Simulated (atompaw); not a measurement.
**Pb: PAW (atompaw) pseudisation with PBE, scalar-relativistic reference atom.**

lead (Pb), PAW, made with atompaw 4.2.0.5 (PBE, scalar-relativistic). Core [Xe] 4f14 5d10, reference 6s2 6p1 (charge +1). Waves: 6s (bound): rc 2.40 bohr; 6s channel at 0.55 Ry: rc 1.75 bohr; 6p (bound): rc 2.40 bohr; 6p channel at 0.45 Ry: rc 2.40 bohr; 6d channel at -0.05 Ry: rc 2.40 bohr; 6d channel at 0.5 Ry: rc 2.40 bohr. Local part: bessel scheme, radius 1.65 bohr. Core correction: smooth core density matched at 1.65 bohr. Augmentation charge: besselshape compensation charge, radius 1.85 bohr; PAW radius 2.40 bohr; waves and projectors: custom rrkj vanderbiltortho.

All-electron outer shells of the reference configuration (PBE, scalar-relativistic, ld1.x):

| shell | level (eV) | outermost node (bohr) | outermost maximum (bohr) |
| --- | --- | --- | --- |
| 6s | -19.23 | 1.01 | 1.95 |
| 6p | -9.86 | 1.18 | 2.50 |

(1) Is a potential produced?

Answers

(1) No. atompaw 4.2.0.5 stopped with "atompaw: The overlap operator has at least one negative eigenvalue!": the overlap operator built from these waves and projectors is not positive definite.

Run time: the atompaw run behind this lasted 17 s of wall time on one thread (processor not recorded).
